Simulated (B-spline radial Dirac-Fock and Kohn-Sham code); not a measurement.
**How the binding energies of Br⁷⁺ add up**

System: bromine as Br⁷⁺, configuration 1s2 2s2 2p6 3s2 3p6 3d10, inside a Watson sphere of charge -7 and radius 2 Å (a model of the Madelung potential; inside it an electron's potential energy is raised by 50.4 eV); nuclear rms radius 4.1629 fm (A = 79).

These are calculated numbers from a radial finite-basis atomic code; the model is multi-electron Dirac-Fock with separately optimised hole states, Breit and Lamb-shift corrections added in first order. No correlation. Energies are counted from the vacuum level.

All terms are in eV, carry their sign (relaxation lowers the binding energy) and add up to the binding energy; ⟨r⟩ is the mean radius of the orbital in the initial state.

| subshell | −ε (Koopmans) | relaxation | Breit | self-energy | vacuum polarisation | binding energy | ⟨r⟩ (bohr) |
| --- | --- | --- | --- | --- | --- | --- | --- |
| K (1s) | 13629.1 | -46.67 | -20.13 | -10.96 | 1.12 | 13552.5 | 0.043 |
| L1 (2s) | 1887.5 | -21.13 | -1.56 | -1.20 | 0.11 | 1863.7 | 0.189 |
| L2 (2p1/2) | 1699.4 | -23.46 | -2.70 | 0.12 | -0.01 | 1673.4 | 0.163 |
| L3 (2p3/2) | 1651.4 | -22.99 | -1.77 | 0.02 | -0.01 | 1626.7 | 0.167 |
| M1 (3s) | 335.8 | -3.82 | -0.19 | -0.20 | 0.02 | 331.6 | 0.547 |
| M2 (3p1/2) | 268.9 | -3.85 | -0.33 | 0.02 | 0.00 | 264.7 | 0.553 |
| M3 (3p3/2) | 261.6 | -3.69 | -0.19 | 0.00 | 0.00 | 257.7 | 0.562 |
| M4 (3d3/2) | 145.3 | -3.96 | -0.05 | 0.01 | 0.00 | 141.3 | 0.571 |
| M5 (3d5/2) | 144.2 | -3.88 | 0.00 | 0.01 | 0.00 | 140.3 | 0.574 |

For the deepest level, K (1s), the Breit terms make up -0.149 % of the binding energy, QED -0.073 % and orbital relaxation -0.344 %.
